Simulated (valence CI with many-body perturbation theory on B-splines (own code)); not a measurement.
## Fl³²⁺: calculated level list

Computed by relativistic CI+MBPT: four valence electrons over a frozen Dirac-Fock core [Xe] 4f14 5d10, a basis of 7 s, 7 p, 7 d, 7 f, 4 g, 2 h functions for each j, with the one-electron correlation potential Σ1, the two-electron term Σ2, the three-electron term Σ3, Breit, model QED; selected CI, second order for the rest, scaled by the run's own slope (own B-spline code, finite nucleus).

No measured spectrum was set against this ion. As an estimate, large intervals hold to a few tenths of a per cent, small ones and those within an open d or f shell to about a per cent. The start configuration was taken from a lighter ion of the sequence.

Levels 181 to 193 of 193, with energies above the lowest level, (5f5/2^4) J=4. "Leading %" is the weight of the configuration and term that name the level; weights of strongly mixed levels are sums over their largest components and can fall short. In the jj column 3d3/2^4 stands for four electrons in 3d with j = 3/2.

| No. | Configuration | Term | J | E (eV) | Leading % | g | Leading jj |
| --- | --- | --- | --- | --- | --- | --- | --- |
| 181 | 5f3 6s | 3I° | 7 | 45.946 | 40 | 1.055 | 5f7/2^3 6s (96 %) |
| 182 | 5f3 6s | 3H° | 6 | 46.924 | 53 | 1.176 | 5f7/2^3 6s (93 %) |
| 183 | 5f3 6s | 3D° | 3 | 46.968 | 47 | 1.198 | 5f5/2 5f7/2^2 6s (62 %) |
| 184 | 5f2 6s2 | 3P | 2 | 46.984 | 34 | 1.165 | 5f5/2 5f7/2 6s^2 (76 %) |
| 185 | 5f4 | 1G | 4 | 47.087 | 35 | 1.047 | 5f7/2^4 (57 %) |
| 186 | 5f3 6s | 3F° | 2 | 47.201 | 49 | 0.902 | 5f5/2 5f7/2^2 6s (67 %) |
| 187 | 5f3 6s | 1G° | 4 | 47.267 | 33 | 1.053 | 5f7/2^3 6s (94 %) |
| 188 | 5f2 6s2 | 1I | 6 | 47.354 | 56 | 1.057 | 5f5/2 5f7/2 6s^2 (79 %) |
| 189 | 5f3 6s | 3P° | 2 | 47.716 | 30 | 1.215 | 5f7/2^3 6s (85 %) |
| 190 | 5f3 6s | 3D° | 1 | 48.150 | 41 | 0.941 | 5f7/2^3 6s (98 %) |
| 191 | 5f3 6s | 3G° | 5 | 48.630 | 37 | 1.067 | 5f7/2^3 6s (96 %) |
| 192 | 5f2 6s2 | 3P | 1 | 48.631 | 91 | 1.497 | 5f5/2 5f7/2 6s^2 (91 %) |
| 193 | 5f4 | 1D | 2 | 50.457 | 49 | 1.073 | 5f7/2^4 (51 %) |

Where two levels of one J and parity lie close, their mixing, g and order are uncertain.

Cost: the run behind this needed 2.9 min of wall time on one thread of Intel Xeon at 2.3 GHz. The host was shared with other jobs, which can slow a run.
